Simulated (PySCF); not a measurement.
Isomers of C2H7NO. Isolated molecules, 0 K electronic values unless said otherwise. One relaxed conformer stands for each flexible species; it need not be the lowest. Strings in code marks are SMILES.

These are PySCF with B3LYP-D3(BJ)/def2-TZVP values and carry that method's errors. B3LYP has the VWN-RPA correlation part, as in Gaussian. Excitations are Tamm–Dancoff values on a coarser integration grid. The basis has no diffuse functions, so Rydberg states are missing or too high.

```json
[
 {"species": "`COCN`", "S1 oscillator strength": "[?]", "S1–T1 gap (TDA) (eV)": "0.34", "HOMO (eV)": "[?]", "T1 excitation (TDA) (eV)": "[?]"},
 {"species": "`C(O)NC` (C–N–C–O torsion 171°, N–C–O–H torsion -49°)", "S1 oscillator strength": "0.008", "S1–T1 gap (TDA) (eV)": "0.29", "HOMO (eV)": "-6.57", "T1 excitation (TDA) (eV)": "6.01"},
 {"species": "`N[C@@H](O)C`", "S1 oscillator strength": "0.032", "S1–T1 gap (TDA) (eV)": "0.27", "HOMO (eV)": "-7.19", "T1 excitation (TDA) (eV)": "6.55"}
]
```

Task: Complete the blanks.

Result: 
- `COCN`, S1 oscillator strength: 0.034
- `COCN`, HOMO (eV): -6.98
- `COCN`, T1 excitation (TDA) (eV): 6.25
